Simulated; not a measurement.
Consider the atomization: `CC(C)(C)[NH][Sn]([CH3])([CH3])[Cl]` → 6 C• + Cl• + 16 H• + N• + Sn•.

Program: an electronic-structure code. Geometries: PBE0-D4/def2-TZVP. ΔE: electronic, gas phase. CCSD(T)/CBS adds triple-zeta CCSD(T) − MP2 to the extrapolated MP2 energy (def2 sets, frozen cores). This one scheme is used for every species, atoms too. DFT in def2-TZVPP. No spin–orbit coupling; open shells (•) take unrestricted orbitals. Spin–orbit coupling would lower the free atoms: a little for C, Cl; strongly for Sn. Elements past krypton have def2 core potentials. For Sn outer-core shells are correlated without core-valence functions, so the limit isn't a true one: a few kJ/mol of doubt a bond, and 10 to 20 or more in all where bonds break to atoms. One conformer a species, not always the lowest.

| level | ΔE (eV) |
| --- | --- |
| LC-ωPBE | 96.86 |
| CCSD(T)/def2-TZVPP | 95.21 |

Problem. What does CCSD(T)/CBS give? (An estimate is asked.)

Solution. The program gave: +97.58 eV. The listed levels differ from it by -0.72, -2.37 eV.

Largest T1 diagnostic among the species: 0.011.

From BLYP to BHLYP (50 % exact exchange), in def2-TZVPP and without D4, ΔE moves by −0.98 eV: exact exchange takes away binding that semilocal exchange gives to molecules. In def2-TZVPP, CCSD(T) changes the Hartree–Fock value by +23.34 eV (the triples alone add +1.33 eV) and MP2 changes it by +24.20 eV; breaking electron pairs costs correlation energy, which Hartree–Fock lacks.

For atomizations the MP2-based limit and the directly extrapolated one differ by several kJ/mol either way, and by 10 to 25 for some Ge, Se and Sn compounds, so smaller differences from it don't rank the levels.

Wall-clock times of runs on species here (25 atoms): LC-wPBE/def2-TZVPP single point, 6.5 s; PBE0-D4/def2-TZVPP single point, 6.5 s; PBE0-D4/def2-TZVP relaxation, 45 s; CCSD(T)/def2-TZVPP single point, 87 s. They ran on one NVIDIA H100 GPU, with 6 threads (processor not recorded). Some GPUs were shared with other jobs. The program was a development build.
